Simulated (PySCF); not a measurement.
The numbers are results of PySCF 2.14.0 with PBE0-D3(BJ)/def2-TZVP, not measurements. Gas-phase values, no solvent. One relaxed conformer stands for a flexible species; it need not be the lowest. Excitations are Tamm–Dancoff values on a coarser integration grid. The basis has no diffuse functions, so Rydberg states are missing or too high.

Reference species (SMILES): `C([C@@H](O)[SiH3])=C` (C–C–C–Si torsion 120°, Si–C–O–H torsion -66°) (neutral, multiplicity 1).

```yaml
HOMO: -7.15 eV
brightest of the four lowest singlets (TDA): 6.23 eV
```

Changed species: `C/C=C(/O)[SiH3]` (Si–C–O–H torsion 180°).

Question: Predict the effect on the HOMO and brightest of the four lowest singlets (TDA).

Answer: the HOMO goes up by 0.63 eV, to -6.52 eV; the brightest of the four lowest singlets (TDA) increases by 0.07 eV, to 6.30 eV.
